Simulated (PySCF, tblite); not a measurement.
Isomers of C3H10OSi4, one GFN2-xTB conformer each. Single-point energies are computed at PBE0/pcSseg-1 (PySCF, gas phase, no added dispersion term), electronic only.

| SMILES | GFN2-xTB relative energy (kJ/mol) |
| --- | --- |
| CC#C[Si@H]1[SiH2][Si@@H](O)[SiH2]1 | 17.2 |
| C#C[Si@@H]1[SiH2][SiH2]C[Si@H]1O | 0.0 |
| C=C[Si]1(C=O)[SiH2][SiH2][SiH2]1 | 190.6 |
| C#C[Si@@]1(C)[SiH2][SiH2][Si@H]1O | 65.8 |
| C=C[Si@H]1[SiH2][Si@@H](C=O)[SiH2]1 | 190.5 |

Conformers: `[CH3:1][C:2]#[C:3][Si@H:4]1[SiH2:5][Si@@H:6]([OH:7])[SiH2:8]1` with Si5–Si6–O7–H 52°; `[CH:1]#[C:2][Si@@H:3]1[SiH2:4][SiH2:5][CH2:6][Si@H:7]1[OH:8]` with C6–Si7–O8–H -58°, C2–Si3–Si4–Si5 -108°, Si3–Si4–Si5–C6 -25°, Si4–Si5–C6–Si7 37°, Si5–C6–Si7–O8 -143°; `[CH2:1]=[CH:2][Si:3]1([CH:4]=[O:5])[SiH2:6][SiH2:7][SiH2:8]1` with C1–C2–Si3–C4 177°, C2–Si3–C4–O5 180°; `[CH:1]#[C:2][Si@@:3]1([CH3:4])[SiH2:5][SiH2:6][Si@H:7]1[OH:8]` with Si6–Si7–O8–H 58°; `[CH2:1]=[CH:2][Si@H:3]1[SiH2:4][Si@@H:5]([CH:6]=[O:7])[SiH2:8]1` with C1–C2–Si3–Si4 130°, Si4–Si5–C6–O7 47°, C2–Si3–Si4–Si5 103°, Si3–Si4–Si5–C6 -93°, Si4–Si5–Si8–Si3 -10°, C2–Si3–Si8–Si5 -103°.

What does PBE0/pcSseg-1 give for the same structures?

```json
{"SMILES": "C#C[Si@@H]1[SiH2][SiH2]C[Si@H]1O", "PBE0/pcSseg-1 E (Eh)": "-1352.74716", "PBE0/pcSseg-1 (kJ/mol)": "0.0", "GFN2-xTB (kJ/mol)": "0.0", "point group": "C1"}
{"SMILES": "C#C[Si@@]1(C)[SiH2][SiH2][Si@H]1O", "PBE0/pcSseg-1 E (Eh)": "-1352.73387", "PBE0/pcSseg-1 (kJ/mol)": "34.9", "GFN2-xTB (kJ/mol)": "65.8", "point group": "C1"}
{"SMILES": "CC#C[Si@H]1[SiH2][Si@@H](O)[SiH2]1", "PBE0/pcSseg-1 E (Eh)": "-1352.73219", "PBE0/pcSseg-1 (kJ/mol)": "39.3", "GFN2-xTB (kJ/mol)": "17.2", "point group": "–"}
{"SMILES": "C=C[Si@H]1[SiH2][Si@@H](C=O)[SiH2]1", "PBE0/pcSseg-1 E (Eh)": "-1352.70652", "PBE0/pcSseg-1 (kJ/mol)": "106.7", "GFN2-xTB (kJ/mol)": "190.5", "point group": "Cs"}
{"SMILES": "C=C[Si]1(C=O)[SiH2][SiH2][SiH2]1", "PBE0/pcSseg-1 E (Eh)": "-1352.70364", "PBE0/pcSseg-1 (kJ/mol)": "114.3", "GFN2-xTB (kJ/mol)": "190.6", "point group": "near Cs"}
```

Both levels put the same isomer lowest; measured from each level's own lowest isomer, the values differ by up to 83.8 kJ/mol (C=C[Si@H]1[SiH2][Si@@H](C=O)[SiH2]1: 190.5 against 106.7). As drawn, the lowest has a C≡C bond, an O–H bond and an Si–O bond, which the highest lacks; the highest has a four-membered ring, a C=O bond and a C=C bond outside aromatic rings, which the lowest lacks. Neighbours about 10 kJ/mol apart or less (C#C[Si@@]1(C)[SiH2][SiH2][Si@H]1O and CC#C[Si@H]1[SiH2][Si@@H](O)[SiH2]1; C=C[Si@H]1[SiH2][Si@@H](C=O)[SiH2]1 and C=C[Si]1(C=O)[SiH2][SiH2][SiH2]1) can change places with a better method, another conformer or zero-point energy.

Which frontier levels, dipoles and rotational constants go with these structures?

| SMILES | HOMO (eV, PBE0/pcSseg-1) | LUMO (eV) | dipole (D) | A, B, C (MHz) |
| --- | --- | --- | --- | --- |
| C#C[Si@@H]1[SiH2][SiH2]C[Si@H]1O | -7.33 | -1.20 | 1.81 | 1074, 877.4, 577.9 |
| C#C[Si@@]1(C)[SiH2][SiH2][Si@H]1O | -6.94 | -1.89 | 1.06 | 1139, 803.1, 638.0 |
| CC#C[Si@H]1[SiH2][Si@@H](O)[SiH2]1 | -6.90 | -1.83 | 2.26 | 1438, 516.8, 505.2 |
| C=C[Si@H]1[SiH2][Si@@H](C=O)[SiH2]1 | -6.91 | -1.78 | 1.32 | 1308, 718.0, 702.7 |
| C=C[Si]1(C=O)[SiH2][SiH2][SiH2]1 | -6.87 | -1.94 | 2.80 | 1111, 786.1, 696.6 |

What happens when harmonic zero-point energies from GFN2-xTB frequencies are added?

| SMILES | ZPE (kJ/mol) | electronic (kJ/mol) | with ZPE (kJ/mol) |
| --- | --- | --- | --- |
| C#C[Si@@H]1[SiH2][SiH2]C[Si@H]1O | 284.8 | 0.0 | 0.0 |
| C#C[Si@@]1(C)[SiH2][SiH2][Si@H]1O | 289.0 | 34.9 | 39.1 |
| CC#C[Si@H]1[SiH2][Si@@H](O)[SiH2]1 | 285.1 | 39.3 | 39.6 |
| C=C[Si@H]1[SiH2][Si@@H](C=O)[SiH2]1 | 282.6 | 106.7 | 104.4 |
| C=C[Si]1(C=O)[SiH2][SiH2][SiH2]1 | 282.0 | 114.3 | 111.5 |

The zero-point energies span 7.0 kJ/mol. The order is unchanged.

Wall-clock times with 18 atoms in the input: PBE0/pcSseg-1 NMR shielding in PySCF (5 runs), 42 s to 2.1 min each. They ran on one thread of Intel Xeon Platinum 8488C or Intel Xeon at 2.5 GHz. The hosts were shared with other jobs.
